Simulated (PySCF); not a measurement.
**Unknown compound**

The spectra below were simulated for a compound C₇H₁₀F₂O₂.

¹H NMR (500 MHz, computed): δ 6.33 (m, 1H), 3.77 (m, 1H), 2.98 (m, 1H), 2.79 (m, 1H), 2.72 (m, 1H), 2.04 (m, 1H), 1.99 (m, 1H), 1.81 (m, 1H), 1.69 (m, 1H), 1.46 (m, 1H).

¹³C{¹H} NMR (computed): δ 126.7, 78.9, 53.1, 48.5, 38.0, 32.7, 28.5.

[PySCF 2.14: NMR shieldings at PBE0/pcSseg-1/GIAO; GFN2-xTB structure; a single conformation; no solvent model; non-relativistic]

Scale: TMS for ¹H, ¹³C (reference shieldings calculated alike).

Question: Which of these isomers gave the spectra?
A. C[C@@H]1CC(=O)OC[C@H]1C(F)F
B. CO[C@@H]1[C@H](F)C(=O)CC[C@@H]1F
C. FC(F)O[C@@]12CCCC[C@@H]1O2
D. FC(F)O[C@@H]1CC[C@H]2O[C@H]2C1

Answer: D. 

The formula gives 2 degrees of unsaturation (2 rings in the answer). 7 carbon signals for 7 carbons: no two carbons are equivalent. Carbon types of the structure: 4 × CH, 3 × CH2, which accounts for all hydrogens. δC 126.7: sp3 CH bonded to 2 F and O; 3 electronegative neighbours deshield it. δC 78.9: sp3 CH bonded to O; deshielded by the electronegative neighbour. δC 53.1, 48.5: epoxide ring carbon; deshielded by the electronegative neighbour. δH 3.77: hydrogen on an sp3 CH bonded to O; its carbon carries O, an electronegative neighbour. δH 2.98, 2.79: hydrogen on an epoxide ring carbon; its carbon carries O, which withdraws density.

The others: C[C@@H]1CC(=O)OC[C@H]1C(F)F would give 8 signals for carbon-bound and other non-exchanging H, not 10; CO[C@@H]1[C@H](F)C(=O)CC[C@@H]1F would give 8 signals for carbon-bound and other non-exchanging H, not 10; FC(F)O[C@@]12CCCC[C@@H]1O2 has carbons computed at 123.4, 82.2, 58.9, 32.8, 29.3, 24.9, 23.6, with a different DEPT pattern.

Splittings by ¹⁹F in the carbon and heteronuclear signals aren't shown, as no couplings were computed. Shifts are as computed. Against solution values, carbons near 30 ppm lie about +3 ppm off and those near 130 ppm about +5 ppm. Of 1309 compounds with measured shifts, 239 miss one by over three times the rms of a fit or turn the order of signals round; such compounds aren't used in these exercises. No couplings were computed; multiplicities are counted from neighbouring protons, with m where these are inequivalent, close in shift, in a saturated or five-membered ring or joined by F or P, and br s for small geminal =CH2 splittings.

Timing: 4 timed runs behind this (PBE0/pcSseg-1 NMR shielding; inputs of 21 atoms) needed 56 to 75 s of wall time each, on one thread of Arm Neoverse V1 or Intel Xeon Platinum 8259CL (where recorded). Some hosts were shared with other jobs.
